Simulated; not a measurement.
All-electron atom: Og in [Rn] 5f14 6d9.5 7s2 7p6 7d0.5 (fractional occupations, a model configuration).

Method: Dirac Kohn-Sham, SOGGA, spin-unpolarised, spherical densities, point nucleus; open shells are shared between the two j in proportion to 2j + 1; computed with a radial shooting solver on a logarithmic mesh with Libxc functionals.

Energy parts (eV):
total: -1501625.86
kinetic: 2415350.06
electron-nucleus: -4415605.83
Hartree: 519821.91
exchange-correlation: -21192.00

Orbitals (lengths in bohr, moments of r in powers of bohr; <r^-3> diverges for s and p1/2):
orbital  occ.  eigenvalue (eV)  <r^-3>      <r^4>       <r>  small-component weight
1s1/2       2        -224794.8       -  4.173e-08  0.008652                2.43e-01
2s1/2       2        -47036.66       -  4.793e-06   0.03559                6.08e-02
2p1/2       2        -45548.37       -  2.452e-06   0.02723                6.09e-02
2p3/2       4        -30596.04   91020  9.237e-06   0.04197                4.34e-02
3s1/2       2        -12757.77       -  0.0001779   0.09576                2.13e-02
3p1/2       2        -12120.73       -  0.0001433   0.08839                2.12e-02
3p3/2       4        -8463.817   25410  0.0003714    0.1147                1.60e-02
3d3/2       4        -7631.951    4622  0.0002205   0.09745                1.59e-02
3d5/2       6        -7063.141    2920  0.0002758    0.1042                1.50e-02
4s1/2       2        -3758.122       -   0.003341    0.2061                8.41e-03
4p1/2       2        -3460.049       -   0.003218    0.2020                8.28e-03
4p3/2       4        -2398.875    7642   0.007221    0.2493                6.27e-03
4d3/2       4        -1989.115    1374   0.006696    0.2401                6.03e-03
4d5/2       6        -1831.576   833.1   0.008018    0.2520                5.66e-03
4f5/2       6        -1296.175   230.5   0.006276    0.2307                5.30e-03
4f7/2       8        -1249.027   206.3   0.006820    0.2362                5.14e-03
5s1/2       2        -1043.655       -    0.04654    0.4044                3.29e-03
5p1/2       2        -910.5887       -    0.05044    0.4102                3.16e-03
5p3/2       4        -594.2840    2275     0.1103    0.5001                2.33e-03
5d3/2       4        -416.8067   376.8     0.1382    0.5224                2.08e-03
5d5/2       6        -374.7319   223.5     0.1660    0.5471                1.93e-03
5f5/2       6        -161.6519   49.30     0.2854    0.6064                1.51e-03
5f7/2       8        -151.8729   43.44     0.3131    0.6205                1.45e-03
6s1/2       2        -227.7998       -     0.6951    0.7986                1.08e-03
6p1/2       2        -176.9430       -     0.8794    0.8424                9.73e-04
6p3/2       4        -101.0590   517.7      2.171     1.054                6.44e-04
6d3/2     3.8         -43.4496   65.08      4.807     1.255                4.52e-04
6d5/2     5.7         -36.3883   36.89      6.217     1.334                4.01e-04
7s1/2       2         -31.4923       -      17.55     1.767                2.39e-04
7p1/2       2         -18.0974       -      33.06     2.037                1.76e-04
7p3/2       4          -7.9719   58.65      127.6     2.813                8.76e-05
7d3/2     0.2          -0.4196  0.4329      46440     11.39                4.84e-06
7d5/2     0.3          -0.3826  0.1549      60680     12.63                2.99e-06

The highest occupied level is 7d5/2 at -0.383 eV. Summed over all electrons, <r^2> = 180.3 bohr^2, which gives a Langevin (diamagnetic) susceptibility term of -143 x 10^-6 cm^3/mol. The density falls to 0.001 e/bohr^3 at r = 4.72 bohr.

Cost: the calculation behind this took 0.29 s (wall time) on one thread (processor not recorded).
